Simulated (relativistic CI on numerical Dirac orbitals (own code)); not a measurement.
**Rf67+: sensitivity of the levels to the model**

Base calculation: Dirac-Coulomb-Breit CI, separate exchange-only KLI orbitals for each configuration, QED by a radiative potential, unscaled Slater integrals.

Configuration list (outside the closed core [Ar] 3d10): 4s2 4p6 4d, 4s2 4p6 4f, 4s2 4p5 4d2, 4s2 4p5 4d 4f, 4s 4p6 4d2, 4s 4p6 4d 4f, 4s2 4p6 5s, 4s2 4p6 5p, 4p6 4d3, 4p5 4d4, 4p5 4d3 4f, 4s 4p6 4f2, 4s 4p5 4f3, 4p6 4f3. Double excitations out of closed p, d and f shells are left out; levels of such configurations are missing from the list, as are those of other unlisted configurations, and high levels can miss mixing partners.

Variants: (1) QED terms removed; (2) non-relativistic limit. Shifts of the energy above 4s2 4p6 4d 2D_3/2, in eV, for the lowest level and the first level of each name with at least 55 % of one term (blank where a level changes its place among those of its configuration and J or its character, or is not in the variant):

```tsv
Level	Base	Δ(1)	Δ(2)
4s2 4p6 4d 2D_3/2	0.000	0.000	0.000
4s2 4p6 4d 2D_5/2	113.218	-0.220	-113.218
4s2 4p5 4d2 4D°_1/2	271.131	+1.315	-37.884
4s2 4p5 4d2 4G°_9/2	380.195	+1.102	-139.081
4s2 4p5 4d2 2H°_11/2	387.659	+1.101	
4s2 4p5 4d2 2G°_9/2	400.833	+1.100	
4s2 4p5 4d2 2P°_1/2	430.501	+1.107	-176.480
4s2 4p6 4f 2F°_5/2	458.743	+0.482	-119.867
4s2 4p6 4f 2F°_7/2	467.324	+0.092	-128.448
4s2 4p5 4d2 4G°_11/2	492.734	+0.882	
4s2 4p5 4d 4f 4G_5/2	685.834	+1.387	-143.789
4s2 4p5 4d 4f 4D_1/2	702.471	+1.388	-150.227
```

At this charge energies of transitions that change n are usually good to better than 1 %, and those within a shell (Δn = 0) to a few per cent.

Ionisation energy from the two ground configurations alone: base 4762.46 eV. The NIST ASD value (theoretical) is 4760 eV.

LS names give the leading component of a level, which can be under half, so a name can repeat, a term be missing and a line seem to break the LS rules.

Run times: 3 timed runs behind this needed 3.2 to 4.1 s of wall time each, on one thread of Intel Xeon Platinum 8259CL (Skylake/Cascade Lake). The hosts were shared with other jobs, which can slow a run.
